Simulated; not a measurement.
Am, configuration [Rn] 5f7 7s2 (the NIST ground configuration). All-electron calculation, non-relativistic Kohn-Sham, LDA (Slater exchange, Perdew-Wang correlation), spin-polarised, spherical densities, point nucleus; open shells are filled with parallel spins first (spin-orbit coupling, left out, can overturn this in heavy ions); relativity is left out, which matters for an element this heavy. Program: a radial shooting solver on a logarithmic mesh with Libxc functionals.

Normalised radial functions P(r) = r R(r), r in bohr:

```
   r/bohr * 6s down, o 6p up, + 5f up (the largest magnitude, 0.984, reaches the edge; | marks zero, & curves that meet)
 0.003201                             & *
 0.003757                             & *
 0.004409                             &  *
 0.005215                             &  *
  0.00612                             +o *
 0.007239                             +o *
 0.008496                             +o *
  0.00997                             +o *
  0.01179                             + o*
  0.01384                             + &
  0.01637                             +* o
  0.01921                             &  o
  0.02255                            *+   o
  0.02667                           * +   o
   0.0313                          *  +   o
  0.03702                         *   +   o
  0.04345                        *    |+  o
  0.05139                        *    |+o
  0.06031                          *  |o+
  0.07078                            &| +
  0.08372                         o   | * +
  0.09825                        o    |    &
   0.1162                       o     |      &
   0.1364                        o    |     *   +
   0.1601                           o |   *       +
   0.1893                            *| o          +
   0.2222                       *     |     o       +
   0.2628                    *        |       o    +
   0.3084                    *        |       o +
   0.3649                          *  |  o+
   0.4282                          &  |   *
   0.5025                  + o        |          *
   0.5944           +    o            |             *
   0.6975     +            o          |         *
   0.8251  +                      o   |*
   0.9683  +                *         |     o
    1.136    +     *                  |              o
    1.344    *  +                     |                    o
    1.577    *       +                |                       o
    1.866       *        +            |                      o
     2.19             *      +        |                  o
     2.57                  *    +     |             o
     3.04                       * +   |        o
    3.567                          *+ |    o
     4.22                            &| o
    4.952                            +*o
    5.858                             &
    6.874                             &
    8.067                             &
    9.543                             &
     11.2                             &
    13.25                             &
    15.55                             &
```

6s down: eigenvalue -34.319 eV, 5 radial nodes at r = 0.0202, 0.0745, 0.182, 0.392, 0.841 bohr, <r> = 1.65 bohr, 90 % of the charge inside 2.36 bohr. 6p up: eigenvalue -22.419 eV, 4 radial nodes at r = 0.0634, 0.174, 0.394, 0.883 bohr, <r> = 1.83 bohr, 90 % of the charge inside 2.66 bohr. 5f up: eigenvalue -10.835 eV, 1 radial node at r = 0.402 bohr, <r> = 1.19 bohr, 90 % of the charge inside 1.89 bohr.

Time and hardware: the calculation behind this took 0.6 s (wall time) on one thread (processor not recorded).
